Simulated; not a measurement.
Values are calculated unless marked as measured or tabulated.
Rh I, configuration [Kr] 4d8 5s1. Code: a radial shooting solver on a logarithmic mesh with Libxc functionals. Model: Dirac Kohn-Sham, LDA (Slater exchange, Perdew-Wang correlation), spin-unpolarised, spherical densities, point nucleus; open shells fill j = l - 1/2 first.

Unscreened Slater integrals over Kohn-Sham orbitals (hartree). Large and small components are both included.

| integral | value |
|---|---|
| F0(5s1/2,5s1/2) | 0.27809 |
| F0(5s1/2,4d5/2) | 0.34182 |
| G2(5s1/2,4d5/2) | 0.065592 |
| F0(5s1/2,4d3/2) | 0.34279 |
| G2(5s1/2,4d3/2) | 0.063354 |
| F0(5s1/2,4p3/2) | 0.35772 |
| G1(5s1/2,4p3/2) | 0.019435 |
| F0(4d5/2,4d5/2) | 0.57204 |
| F2(4d5/2,4d5/2) | 0.27503 |
| F4(4d5/2,4d5/2) | 0.17668 |
| F0(4d5/2,4d3/2) | 0.57683 |
| F2(4d5/2,4d3/2) | 0.27758 |
| G2(4d5/2,4d3/2) | 0.27746 |
| G4(4d5/2,4d3/2) | 0.17834 |
| F0(4d5/2,4p3/2) | 0.66942 |
| F2(4d5/2,4p3/2) | 0.31641 |
| G1(4d5/2,4p3/2) | 0.39261 |
| G3(4d5/2,4p3/2) | 0.23754 |
| F0(4d3/2,4d3/2) | 0.58172 |
| F2(4d3/2,4d3/2) | 0.28024 |
| F0(4d3/2,4p3/2) | 0.67662 |
| F2(4d3/2,4p3/2) | 0.32177 |
| G1(4d3/2,4p3/2) | 0.40079 |
| G3(4d3/2,4p3/2) | 0.24263 |
| F0(4p3/2,4p3/2) | 0.82506 |
| F2(4p3/2,4p3/2) | 0.43069 |

Cost: the run behind this took 0.13 s on one thread (processor not recorded).
